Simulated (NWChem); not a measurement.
System: C2H6AlN; SMILES of its parts C(#N)C.[AlH3]

Input file for NWChem:

```
start job
memory heap 200 mb stack 900 mb global 1100 mb
geometry units angstroms noautosym noautoz
  Al     1.710635     0.084657     0.617204
  H      1.821702    -1.467831     0.374051
  H      2.055281     1.018715    -0.603554
  H      1.922574     0.632305     2.061854
  C     -2.247278    -0.275821    -1.221957
  C     -1.139619    -0.036560    -0.361912
  N     -0.262572     0.164681     0.349231
  H     -2.334930    -1.346657    -1.406723
  H     -2.085501     0.240827    -2.168208
  H     -3.163742     0.090354    -0.758872
end
basis spherical
  * library def2-svp
end
dft
  xc pbe0
  iterations 150
end
driver
  maxiter 120
end
task dft optimize
task dft freq
```

The level has its own optimisation; frequencies are unscaled.

**Question.** Predict the main results of this run. (PBE0/def2-SVP.) Quantities: r Al–H (Å); r Al–N (Å); r C–C (Å); r C–H (Å); highest harmonic frequency (cm⁻¹); lowest (cm⁻¹); zero-point energy (kcal/mol); dipole (D).

**Answer.** 
* **r Al–H (Å)**: 1.604
* **r Al–N (Å)**: 2.039
* **r C–C (Å)**: 1.446
* **r C–H (Å)**: 1.099
* **highest harmonic frequency (cm⁻¹)**: 3187
* **lowest (cm⁻¹)**: -20
* **zero-point energy (kcal/mol)**: 42.1
* **dipole (D)**: 8.40
